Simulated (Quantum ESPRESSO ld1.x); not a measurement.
All-electron atom: At47+ in [Ar] 3d10 4s1 4p6 4d2 5d1 (not the ground configuration). Calculated with ld1.x of Quantum ESPRESSO 7.5: Dirac Kohn-Sham, PW91, spin-unpolarised, spherical densities, point nucleus; open shells are shared between the two j in proportion to 2j + 1.

Spin-orbit splittings of the eigenvalues, e(l+1/2) - e(l-1/2), with zeta = 2 splitting/(2l+1) and mean radii in bohr:

\begin{tabular}{lrrrrr}
shell & occ. & splitting (eV) & zeta (eV) & <r> j=l-1/2 & <r> j=l+1/2 \\ \hline
2p & 6 & 2605 & 1737 & 0.05191 & 0.06119 \\
3p & 6 & 604.8 & 403.2 & 0.1539 & 0.1699 \\
3d & 10 & 128.3 & 51.32 & 0.1469 & 0.1517 \\
4p & 6 & 196.8 & 131.2 & 0.3251 & 0.3488 \\
4d & 2 & 41.58 & 16.63 & 0.3356 & 0.3421 \\
4f & 0 & 12.67 & 3.620 & 0.3109 & 0.3138 \\
5p & 0 & 85.64 & 57.09 & 0.5655 & 0.5967 \\
5d & 1 & 18.56 & 7.425 & 0.5937 & 0.6020 \\
6d & 0 & 10.13 & 4.051 & 0.9116 & 0.9213 \\
\end{tabular}

The calculation behind this took 1.4 s on one thread (processor not recorded).
